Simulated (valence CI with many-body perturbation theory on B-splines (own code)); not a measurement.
Values are calculated unless marked as measured or tabulated.
Sensitivity of CI+MBPT for Fm LXIX

Method: relativistic CI+MBPT: four valence electrons over a frozen Dirac-Fock core [Ar] 3d10, radial functions for each j: 6 s, 6 p, 5 d, 3 f, 1 g, with the one-electron correlation potential Σ1 (screened to all orders), the two-electron term Σ2, the three-electron term Σ3, Breit, model QED; selected single and double excitations, second order for the rest, scaled by the run's own slope (own B-spline code, finite nucleus).

The last digits are not significant, and no measured levels were compared; by estimate large intervals hold to a few tenths of a per cent, small ones and those within an open d or f shell to about a per cent.

The reference run has the lowest level (4s^2 4p1/2^2) J=0 and an ionisation energy of 5420.26 eV. Its largest variational space holds 9998 state functions.

Levels are named by their leading jj configuration (3d3/2^4 stands for four electrons in 3d with j = 3/2), which in mixed levels can hold well under half, so a name can repeat and another be missing.

Changed runs:
A. Breit term on → off
B. highest l with Σ1, explicit Σ2 and valence Breit (higher l get mean screening factors) 3 → 1
C. orbitals per symmetry with explicit Σ2 and valence Breit (the others get mean screening factors) 5 → 4
D. closed core [Ar] 3d10 → [Ar] 3d10 4s1 (bad on purpose)

Excitation energies of the reference run in cm⁻¹, and shifts in cm⁻¹:

```csv
Level,Reference,A,B,C
(4s^2 4p1/2 4p3/2) J=1,3935690,+43408,+79,+11
(4s^2 4p1/2 4p3/2) J=2,3986530,+44578,+117,+1.6
(4s 4p1/2^2 4p3/2) J=2,5326760,+14137,-167,+0.8
(4s 4p1/2^2 4p3/2) J=1,5501670,+14658,-2195,+9.1
(4s^2 4p1/2 4d3/2) J=2,5935870,+48269,-49864,+3.0
(4s^2 4p1/2 4d3/2) J=1,6178380,+45707,-51395,+17
(4s^2 4p1/2 4d5/2) J=2,6842760,+59798,-54147,+21
(4s^2 4p1/2 4d5/2) J=3,6857840,+61948,-52257,+18
(4s 4p1/2^2 4d3/2) J=1,7342550,+15868,-51541,+12
(4s 4p1/2^2 4d3/2) J=2,7393890,+17133,-50704,+7.1
(4s^2 4p3/2^2) J=2,7963120,+86572,+83,+25
(4s^2 4p3/2^2) J=0,8076700,+85119,+114,+39
Ionisation energy (eV),5420.26,+10.32,-0.028,+0.01
```

Run D: It gave no result: the perturbation theory needs a core of closed shells. The program said: "the core must hold closed shells only".

Cost: 4 of the runs behind this needed 25 to 41 s of wall time each, on one thread of Arm Neoverse N1. The hosts were shared with other jobs, which can slow a run.
